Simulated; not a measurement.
Isolated molecules relaxed with PBE0-D4/def2-TZVP; ΔE leaves out vibrations. CCSD(T)/CBS is the MP2 limit (def2-TZVPP, def2-QZVPP) plus CCSD(T) − MP2 in def2-TZVPP, frozen cores. This one scheme is used for every species. DFT in def2-TZVPP. Each species was taken in one conformer, which may not be the lowest.

`[SiH3]C#CS[SiH3]` + `COB(O)S` → `COB(S)O[SiH3]` + `C#CS[SiH3]`  (ligand exchange at the Si–C bond)

Question: Is it downhill or uphill in electronic energy at CCSD(T)/CBS, and by how much? (Estimate.)

Answer: The calculation gave: Downhill: ΔE = -10.5 kcal/mol.

Question: What do these levels give: r2SCAN-D4, ωB97X-V, r2SCAN, HF/def2-TZVPP, MP2/def2-TZVPP, MP2/def2-QZVPP? (Best estimate.)

Answer: The calculation gave: r2SCAN-D4 -8.8, ωB97X-V -10.6, r2SCAN -8.7, HF/def2-TZVPP -13.7, MP2/def2-TZVPP -9.6, MP2/def2-QZVPP -9.9 kcal/mol.

Largest T1 diagnostic among the species: 0.013.

From PBE to PBE0 (25 % exact exchange), in def2-TZVPP and without D4, ΔE moves by −1.3 kcal/mol. In def2-TZVPP, CCSD(T) changes the Hartree–Fock value by +3.5 kcal/mol (the triples alone add +0.7 kcal/mol) and MP2 changes it by +4.1 kcal/mol.

Wall time of a run on species here: PBE0-D4/def2-TZVP vibrational analysis, 2.4 min. It ran on 2 threads of Arm Neoverse V1. Shared host; development build.
